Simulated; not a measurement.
Os+, 75 electrons, occupied as [Kr] 4d10 4f14 5s2 5p5.75 5d6 6s1 6d0.25 (fractional occupations, a model configuration). All-electron calculation, scalar-relativistic Kohn-Sham, PBEsol, spin-polarised, spherical densities, point nucleus; open shells are filled with parallel spins first (spin-orbit coupling, left out, can overturn this in heavy ions). Program: a radial shooting solver on a logarithmic mesh with Libxc functionals.

X-ray form factor f0, the Fourier transform of the density (f0(0) = 75):

sin(theta)/lambda (1/angstrom),f0 (electrons)
0.05,73.931
0.1,71.388
0.15,68.012
0.2,64.277
0.25,60.539
0.3,56.970
0.4,50.528
0.5,45.010
0.6,40.286
0.8,32.615
1,26.711
1.25,21.407
1.5,17.988
2,14.172

The calculation behind this took 0.27 s of wall time on one thread (processor not recorded).
